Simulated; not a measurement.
A set of 12 reactions (redistribution), with CCSD(T)/CBS values in kJ/mol:

| reaction | ΔE |
| --- | --- |
| `C[SiH](N)O[SiH3]` + `[CH3][W](=[O])([OH])=[S]` → `C[SiH](C)O[SiH3]` + `[NH2][W](=[O])([OH])=[S]` | -12.2 |
| `[SiH3][SiH2][SeH]` + `N[SiH]([SiH3])CCl` → `N[SiH2][SiH2][SeH]` + `[SiH3][SiH2]CCl` | 6.5 |
| `BN[SiH2]F` + `[CH3][AlH][O][SiH3]` → `B[O][AlH][CH3]` + `F[SiH2]N[SiH3]` | 45.6 |
| `O[SiH](O)/C=C\[SiH2]Cl` + `B[CH2][GeH3]` → `BC[SiH2]Cl` + `O[SiH](O)/C=[CH]\[GeH3]` | 10.9 |
| `C=CCN[SiH2]Cl` + `F[SiH](F)S[SiH3]` → `F[SiH](F)S[SiH2]Cl` + `C=CCN[SiH3]` | 21.0 |
| `[SiH3]C[CH2][GeH3]` + `FC1=N[SiH2]1` → `[GeH3][C]1=N[SiH2]1` + `FCC[SiH3]` | 7.8 |
| `[CH3][Al]([OH])[AlH2]` + `F[SiH2]BC[SiH3]` → `[AlH2][SiH2]BC[SiH3]` + `[CH3][Al]([OH])[F]` | -90.2 |
| `[CH3][Al]([OH])[O][SiH3]` + `C[NH][AlH][Cl]` → `[SiH3][NH][AlH][Cl]` + `C[O][Al]([CH3])[OH]` | 79.1 |
| `[AlH2]/[N]=C\[SeH]` + `BC=C` → `[BH2][AlH2]` + `C=C/N=C\[SeH]` | 182.3 |
| `[CH3][Al]([CH3])[N]=C=O` + `OB(O)O[SiH3]` → `[CH3][Al]([CH3])[O]B(O)O` + `O=C=N[SiH3]` | 8.9 |
| `[O]=[Nb]([F])([F])[Cl]` + `C[CH2][Cd][OH]` → `[O]=[Nb]([OH])([F])[Cl]` + `C[CH2][Cd][F]` | -19.4 |
| `B[AsH]C[SiH3]` + `C#[C][SnH2][CH3]` → `C[AsH]C[SiH3]` + `[BH2][SnH2][C]#C` | 54.3 |

Calculated with an electronic-structure code (gas phase, PBE0-D4/def2-TZVP geometries, no zero-point term in ΔE). CBS: MP2 limit from def2 TZ/QZ plus the TZ coupled-cluster correction, frozen cores. This one scheme is used for every species. Double bonds are as drawn, so ΔE can hold a change between cis and trans. Functionals use def2-TZVPP. B3LYP here is the variant with VWN-RPA as its local correlation; programs differ in this. Elements past krypton have def2 core potentials. For As, Cd, Ge, Nb, Se, Sn, W outer-core shells are correlated without core-valence functions, which leaves a few kJ/mol of doubt a bond. Scalar relativity is left out up to krypton. One conformer a species, not always the lowest.

Task: Give the mean, mean absolute and largest difference (level minus CCSD(T)/CBS, kJ/mol) for: PBE-D4, r2SCAN-D4, PBE0-D4, ωB97X-V, ωB97M-V, PBE, B3LYP, MP2/def2-TZVPP, SCS-MP2/def2-TZVPP, CCSD/def2-TZVPP, CCSD(T)/def2-TZVPP, HF/def2-QZVPP, MP2/def2-QZVPP, HF/CBS(def2). (An estimate is asked.)

Result: the program gave:
```csv
level,mean,mean absolute,largest
PBE-D4,-2.7,4.5,-12.1
r2SCAN-D4,-0.9,2.3,-7.8
PBE0-D4,-1.7,2.9,-8.5
ωB97X-V,-1.0,2.7,-6.6
ωB97M-V,-0.1,2.1,5.2
PBE,-2.3,3.8,-9.5
B3LYP,-0.6,3.1,10.9
MP2/def2-TZVPP,1.3,2.5,8.7
SCS-MP2/def2-TZVPP,0.9,2.4,7.7
CCSD/def2-TZVPP,0.1,1.7,-7.1
CCSD(T)/def2-TZVPP,-0.2,1.0,-3.9
HF/def2-QZVPP,1.6,7.7,20.4
MP2/def2-QZVPP,1.5,2.5,9.2
HF/CBS(def2),1.6,7.7,20.5
```

The largest T1 diagnostic in the set is 0.023, for `[CH3][W](=[O])([OH])=[S]` (customary mark 0.02).

CCSD(T)/CBS is a level of theory with its own doubt, and the functionals carry their triple-zeta basis error, so these figures describe this set and don't rank the functionals.

Wall times of runs on species here (5 to 15 atoms): PBE-D4/def2-TZVPP single point (48 runs), 0.7 to 23 s each on 2 to 4 threads, plus one NVIDIA H100 GPU for 7 of the runs; r2SCAN-D4/def2-TZVPP single point (48 runs), 1.1 to 21 s each on 2 to 4 threads, plus one NVIDIA H100 GPU for 7 of the runs; B97M-V/def2-TZVPP single point (33 runs), 1.9 to 22 s each on 2 to 4 threads; MP2/def2-QZVPP single point (46 runs), 3.5 s to 1.9 min each on 2 to 4 threads, plus one NVIDIA H100 GPU for 7 of the runs; CCSD(T)/def2-TZVPP single point (48 runs), 2 s to 17 min each on 2 to 4 threads, plus one NVIDIA H100 GPU for 9 of the runs; PBE0-D4/def2-TZVP vibrational analysis (33 runs), 16 s to 4.2 min each on 2 to 4 threads, plus one NVIDIA H100 GPU for 2 of the runs. They ran on various AMD EPYC, Arm Neoverse and Intel Xeon processors (where recorded). Some hosts and some GPUs were shared, and the program was a development build.
